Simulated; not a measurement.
Someone meant to run HF/STO-3G run with an electronic-structure code on C$_{7}$H$_{8}$CuN (SMILES C[N+]#[C-]->[Cu+].c1cc[cH-]c1), singlet, geometry from GFN2-xTB (such geometries of metal compounds can be far from the true shape).

The input:
Input:
```yaml
crystal:
  periodic: [false, false, false]
  atoms:
    - {symbol: Cu, position_ang: [-0.04591157, -0.02164383, -0.08033820]}
    - {symbol: C, position_ang: [-1.98475560, -0.60624780, -0.83901674]}
    - {symbol: C, position_ang: [-1.02667982, -1.56406501, -1.23263047]}
    - {symbol: C, position_ang: [-0.07162087, -0.91704038, -2.04507496]}
    - {symbol: C, position_ang: [-0.43976813, 0.44077918, -2.15340295]}
    - {symbol: C, position_ang: [-1.62211236, 0.63262219, -1.40796701]}
    - {symbol: H, position_ang: [-2.87838861, -0.80304228, -0.27009064]}
    - {symbol: H, position_ang: [-1.06258641, -2.61927909, -1.01761662]}
    - {symbol: H, position_ang: [0.74733409, -1.39278318, -2.55886988]}
    - {symbol: H, position_ang: [0.04986338, 1.18160375, -2.76368016]}
    - {symbol: H, position_ang: [-2.19097723, 1.54581400, -1.34911732]}
    - {symbol: C, position_ang: [2.29190862, 0.90625467, 3.44989562]}
    - {symbol: N, position_ang: [1.54456719, 0.60827965, 2.31639910]}
    - {symbol: C, position_ang: [0.91829178, 0.35845251, 1.36723857]}
    - {symbol: H, position_ang: [2.26874545, 1.22632387, 3.51490573]}
    - {symbol: H, position_ang: [3.33724214, 0.64524876, 3.27574370]}
    - {symbol: H, position_ang: [1.91069842, 0.33446760, 4.29779692]}
basis:
  gaussian:
    orbitals: STO-3G
hamiltonian:
  xc: hf
```

The log (banner, timings and long lists left out):

```
Functional definition: HF
831 factors; integrals over basis functions are off by at most 7.8e-4 eV
mean field evaluation 1: about -52095.4345 eV, gradient 4.1e2 eV
mean field evaluation 2: about -52096.0798 eV, gradient 4.1e2 eV
mean field evaluation 4: about -51795.6856 eV, gradient 3.1e2 eV
mean field evaluation 8: about -52421.2105 eV, gradient 4.4e2 eV
mean field evaluation 16: about -52715.6272 eV, gradient 1.9e0 eV
mean field evaluation 32: about -52715.8269 eV, gradient 2.9e-4 eV
mean field evaluation 64: about -52715.7067 eV, gradient 1.9e-1 eV
mean field evaluation 96: about -52715.7108 eV, gradient 1.1e-1 eV
mean field evaluation 128: about -52715.3732 eV, gradient 2.6e-1 eV
mean field evaluation 160: about -52714.3382 eV, gradient 4.6e-1 eV
mean field evaluation 192: about -52458.4276 eV, gradient 4.2e2 eV
mean field evaluation 224: about -52499.8161 eV, gradient 3.0e2 eV
mean field evaluation 256: about -52679.9703 eV, gradient 3.9e1 eV
a density is far from that of the atoms, so the factors are made again for it
897 factors; integrals over basis functions are off by at most 3.3e-5 eV
mean field -52715.82915815 eV, -1937.2709894895 hartree, gradient 9.5e-6 eV, S^2 0.000000; 0 other end points of the search recorded, 0 dependent functions left out
reference -52715.82915815 eV, -1937.2709894895 hartree; 43, 43 occupied and 23, 23 virtual orbitals, 897 factors
Total energy: -52715.82915815 eV, -1937.2709894895 hartree
```

Question: Diagnose this run.

Answer: Two atoms were placed far too close. The run ends without an error, but with the wrong result: -1937.27099 Eh against -1940.32799 Eh for the correct input (3.06 Eh). Mend: move them back to a bonding distance.
```diff
-    - {symbol: H, position_ang: [2.26874545, 1.22632387, 3.51490573]}
+    - {symbol: H, position_ang: [2.21469806, 1.97315200, 3.66659599]}
```
